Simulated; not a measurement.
The numbers below are computed, except where a source is named.
Species: Pm I. Configuration: [Xe] 4f5 6s1 7f1 (not the ground configuration).

Level of theory: non-relativistic Kohn-Sham, r2SCAN, spin-polarised, spherical densities, point nucleus; open shells are filled with parallel spins first (spin-orbit coupling, left out, can overturn this in heavy ions); meta-GGA in the generalised Kohn-Sham scheme; relativity is left out, which matters for an element this heavy (a radial shooting solver on a logarithmic mesh with Libxc functionals).

Energy parts (Ry):
part                       energy
total                 -19316.3362
kinetic                19310.3204
electron-nucleus      -45777.5166
Hartree                 7592.9967
exchange-correlation    -442.1368

Orbitals (lengths in bohr, moments of r in powers of bohr; <r^-3> diverges for s and p1/2; r(90%) holds 90 % of the orbital's charge):
| orbital | occ. | eigenvalue (Ry) | <r^4> | <r^-3> | <r> | r(90%) |
|---|---|---|---|---|---|---|
| 1s up | 1 | -3133.833 | 1.732e-06 | - | 0.02488 | 0.0442 |
| 1s down | 1 | -3133.832 | 1.732e-06 | - | 0.02488 | 0.0442 |
| 2s down | 1 | -494.8056 | 0.0002959 | - | 0.1062 | 0.163 |
| 2s up | 1 | -494.8051 | 0.0002960 | - | 0.1062 | 0.163 |
| 2p up | 3 | -469.1400 | 0.0001899 | 7674 | 0.09019 | 0.146 |
| 2p down | 3 | -469.1398 | 0.0001898 | 7674 | 0.09019 | 0.146 |
| 3s up | 1 | -108.3140 | 0.01127 | - | 0.2756 | 0.403 |
| 3s down | 1 | -108.1429 | 0.01123 | - | 0.2754 | 0.402 |
| 3p up | 3 | -97.03766 | 0.01045 | 1538 | 0.2656 | 0.396 |
| 3p down | 3 | -96.87927 | 0.01041 | 1541 | 0.2653 | 0.396 |
| 3d up | 5 | -76.09314 | 0.007781 | 258.8 | 0.2372 | 0.369 |
| 3d down | 5 | -75.97599 | 0.007732 | 259.4 | 0.2369 | 0.368 |
| 4s up | 1 | -21.87126 | 0.2830 | - | 0.6258 | 0.897 |
| 4s down | 1 | -21.49104 | 0.2828 | - | 0.6257 | 0.897 |
| 4p up | 3 | -17.52497 | 0.3300 | 330.2 | 0.6433 | 0.934 |
| 4p down | 3 | -17.14024 | 0.3302 | 329.9 | 0.6431 | 0.934 |
| 4d up | 5 | -9.86500 | 0.4917 | 46.46 | 0.6885 | 1.03 |
| 4d down | 5 | -9.47373 | 0.4973 | 46.38 | 0.6891 | 1.03 |
| 5s up | 1 | -3.25842 | 9.946 | - | 1.518 | 2.18 |
| 5s down | 1 | -3.08139 | 10.98 | - | 1.555 | 2.24 |
| 5p up | 3 | -2.09560 | 17.20 | 44.87 | 1.710 | 2.50 |
| 5p down | 3 | -1.95740 | 18.56 | 41.02 | 1.751 | 2.56 |
| 4f up | 5 | -0.84886 | 4.456 | 6.110 | 0.9616 | 1.66 |
| 6s up | 1 | -0.55053 | 554.4 | - | 4.181 | 5.99 |
| 4f down | 0 | -0.49487 | 7.252 | 5.782 | 1.026 | 1.82 |
| 7f up | 1 | -0.01998 | 6482000 | 0.001340 | 44.05 | 61.0 |

The highest occupied level is 7f up at -0.272 eV. The configuration is held as typed, so some empty levels lie below it. The density falls to 0.001 e/bohr^3 at r = 4.65 bohr.

Cost: the calculation behind this needed 0.3 s of wall time on one thread (processor not recorded).
